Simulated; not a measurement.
Isolated molecules relaxed with PBE0-D4/def2-TZVP; ΔE leaves out vibrations. CBS: MP2 limit from def2 TZ/QZ plus the TZ coupled-cluster correction, frozen cores. Functionals use def2-TZVPP. B3LYP here is the variant with VWN-RPA as its local correlation; programs differ in this. Each species was taken in one conformer, which may not be the lowest.

`CCB(S)O[SiH3]` + `C=C[Si](N)(O)F` → `CCB(O)S` + `C=C[Si](N)(F)O[SiH3]`  (redistribution)

| level | ΔE (kcal/mol) | difference from CCSD(T)/CBS |
| --- | --- | --- |
| r2SCAN-D4 | -4.2 | -0.1 |
| B3LYP-D4 | -4.2 | -0.1 |
| PBE | -3.9 | 0.2 |
| r2SCAN | -4.2 | -0.1 |
| HF/def2-TZVPP | -5.4 | -1.3 |
| MP2/def2-TZVPP | -3.9 | 0.2 |
| SCS-MP2/def2-TZVPP | -4.2 | -0.1 |
| HF/def2-QZVPP | -5.5 | -1.4 |
| MP2/CBS(def2) | -3.9 | 0.2 |
| CCSD/CBS(def2) | -4.4 | -0.3 |
| CCSD(T)/CBS | -4.1 | 0 |

Largest T1 diagnostic among the species: 0.012.

In def2-TZVPP, CCSD(T) changes the Hartree–Fock value by +1.3 kcal/mol (the triples alone add +0.3 kcal/mol) and MP2 changes it by +1.5 kcal/mol.

CCSD(T)/CBS has its own doubt, a few kJ/mol and more with outer-core shells, so smaller differences from it don't rank the levels.

Wall-clock times of runs on species here: PBE0-D4/def2-TZVP vibrational analysis (2 runs), 3 to 3.8 min each. They ran on 4 threads of Arm Neoverse V1 (where recorded). Some shared hosts; development build.
